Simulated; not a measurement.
The same path of CH4BClOSi (9 atoms, charge 0, multiplicity 1) was run twice with different band settings. Lost on the way: Si5–H9. Made: B2–H9.

Method: UKS PBE0-D4/6-31G*.

Relaxed end points:

```xyz
9
Properties=species:S:1:pos:R:3
Cl -2.498 1.152 0.130
B -0.942 0.406 0.016
C 0.357 0.626 0.895
O 1.262 -0.309 0.252
Si 0.228 -0.915 -0.949
H 0.765 1.647 0.854
H 0.233 0.372 1.959
H -0.021 -2.383 -0.836
H 0.704 -0.643 -2.338
```

```xyz
9
Properties=species:S:1:pos:R:3
Cl -2.379 1.068 -0.188
B -0.698 0.518 -0.496
C 0.435 0.558 0.688
O 1.131 -0.737 0.570
Si 0.035 -1.442 -0.425
H 1.185 1.341 0.530
H 0.040 0.639 1.704
H 0.592 -2.796 -0.811
H -0.253 0.804 -1.590
```

Common settings: spring 5.0 eV/Å²; optimiser quadratic models (default); start path through a guess of the saddle point; force threshold 0.05 eV/Å; iteration limit 60; end points relaxed.

| run | movable images | climbing image |
| --- | --- | --- |
| 1 | 5 | yes |
| 2 | 6 | no |

Q: What does each run give, and how far can it be trusted?

A: Run 1: converged after 12 iterations, highest image 0.782 eV above the first end. A vibrational analysis at the climbing image gives one clearly imaginary mode, 605i cm⁻¹: a first-order saddle point.
Run 2: converged after 11 iterations, highest image 0.781 eV above the first end. No image climbed, so the highest image needn't sit at the top of the path.
The orbitals were unrestricted but ended closed-shell.

Wall time of the runs: PBE0-D4/6-31G* relaxation (2 runs, 9 atoms), 18 to 55 s each; PBE0-D4/6-31G* vibrational analysis, 70 s; PBE0-D4/6-31G* path search (2 runs, 9 atoms), 2.4 to 2.5 min each. They ran on 2 threads of Intel Xeon 6975P-C (Granite Rapids). This isn't a like-for-like benchmark. The hosts were shared, so the times are rough. The program was a development build.
